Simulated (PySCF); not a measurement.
HF₃Ge (SMILES [F][GeH]([F])[F]), singlet, at a GFN2-xTB geometry; PBE0/6-31G, IEF-PCM(water) (PySCF).

This input is right and runs as meant.

Here is a job for PySCF.
```python
from pyscf import gto, scf, dft, solvent

mol = gto.M(
    atom='''
Ge    0.089235   -0.094909    0.254493
F    -0.992782    1.211913    0.346163
F     1.341003    0.454142   -0.754747
F    -0.726556   -1.263663   -0.670409
H     0.549507   -0.584447    1.567165
''',
    basis='6-31g',
    charge=0,
    spin=0,
    verbose=3,
)

mf = dft.RKS(mol)
mf.xc = 'pbe0'
mf = mf.PCM()
mf.with_solvent.method = 'IEF-PCM'
mf.with_solvent.eps = 78.3553
mf.kernel()
```

It converges to -2376.27899 Eh.

Edit:
```diff
 mf.with_solvent.method = 'IEF-PCM'
-mf.with_solvent.eps = 78.3553
+mf.with_solvent.eps = 1.78
 mf.kernel()
```

Task: Predict the outcome of the edited job.

Result: The optical dielectric constant of water was typed for the static one. The run ends without an error, but with the wrong result: -2376.27131 Eh against -2376.27899 Eh for the correct input (4.82 kcal/mol).

Edit:
```diff
 mf.with_solvent.method = 'IEF-PCM'
-mf.with_solvent.eps = 78.3553
+mf.with_solvent.eps = 'water'
 mf.kernel()
```

Task: What does the program do after this edit?

Result: Eps was given the solvent's name. The run stops with an error: `TypeError: unsupported operand type(s) for -: 'str' and 'float'`.
